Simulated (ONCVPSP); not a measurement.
# Building the ONCV potential for Np (PW91, scalar-relativistic).

ONCVPSP 4.0.1 input, shortened (lines: element, Z, core and valence counts, functional; n l f; lmax; l rc ep ncon nbas qcut; lloc lpopt rc5 dvloc0; l nproj debl; icmod fcfact rcfact), PW91, scalar-relativistic:

```
  Np 93.00   12    7  -109134      upf
    1    0    2.00
    2    0    2.00
    2    1    6.00
    3    0    2.00
    3    1    6.00
    3    2   10.00
    4    0    2.00
    4    1    6.00
    4    2   10.00
    4    3   14.00
    5    0    2.00
    5    1    6.00
    5    2   10.00
    5    3    4.00
    6    0    2.00
    6    1    6.00
    6    2    1.00
    7    0    1.50
    7    1    0.50
    3
    0    1.90    0.00    4    9    7.50
    1    3.00    0.00    3    8    4.00
    2    1.50    0.00    3    8   11.70
    3    1.60    0.00    3    7   10.50
    4    5    1.25    6.00
    0    2    3.60
    1    2    1.00
    2    3    2.30
    3    3    2.50
    3    2.00    1.80
```

All-electron outer shells of the reference configuration (PW91, scalar-relativistic, ld1.x):

```
shell  level (eV)  outermost node (bohr)  outermost maximum (bohr)
   5s     -326.84                   0.37                      0.62
   5p     -218.15                   0.40                      0.69
   5d     -105.43                   0.42                      0.78
   6s      -50.76                   0.76                      1.32
   6p      -24.77                   0.87                      1.58
   5f       -5.04                   0.43                      1.02
   7s       -4.82                   1.71                      3.38
   6d       -2.88                   1.05                      2.35
   7p       -1.50                   2.17                      4.85
```

**Question.** Does this generation succeed?

**Answer.** No. ONCVPSP 4.0.1 stopped with "ERROR pspot: first pseudo wave function has node, program will stop": the optimised pseudo-wave of the first projector has a node, so the radial equation cannot be inverted for a potential. It happened in the s channel.

The ONCVPSP run behind this lasted 0.26 s of wall time on one thread (processor not recorded).
